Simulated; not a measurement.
The numbers below are computed, except where a source is named.
The terbium ion Tb3+, 62 electrons, occupied as [Xe] 4f7.75 5f0.25 (fractional occupations, a model configuration). Level of theory: scalar-relativistic Kohn-Sham, r2SCAN, spin-polarised, spherical densities, finite nucleus; open shells are filled with parallel spins first (spin-orbit coupling, left out, can overturn this in heavy ions); meta-GGA in the generalised Kohn-Sham scheme; Fermi nuclear charge, rms radius 5.06 fm (a radial shooting solver on a logarithmic mesh with Libxc functionals).

Radial electron density D(r) = 4 pi r^2 rho(r):

```
   r/bohr * D(r) (the largest magnitude, 116, reaches the edge; | marks zero)
 0.002717 |         *
 0.003742 |              *
 0.005112 |                     *
  0.00704 |                             *
 0.009618 |                                    *
  0.01314 |                                        *
  0.01809 |                                        *
  0.02472 |                                    *
  0.03377 |                                     *
  0.04651 |                                              *
  0.06354 |                                                      *
   0.0868 |                                                 *
   0.1195 |                                        *
   0.1633 |                                              *
   0.2249 |                                           *
   0.3072 |                       *
   0.4197 |                      *
    0.578 |                      *
   0.7897 |            *
    1.079 |      *
    1.486 |   *
     2.03 |*
    2.773 *
    3.818 *
    5.217 *
    7.184 *
    9.814 *
```

D(r) has 4 maxima, at r = 0.0148, 0.0661, 0.186, 0.505 bohr, and minima at 0.0283, 0.121, 0.361 bohr, inside which lie 1.93, 11.15, 29.31 electrons.

Time and hardware: the calculation behind this needed 0.22 s (wall time) on one thread (processor not recorded).
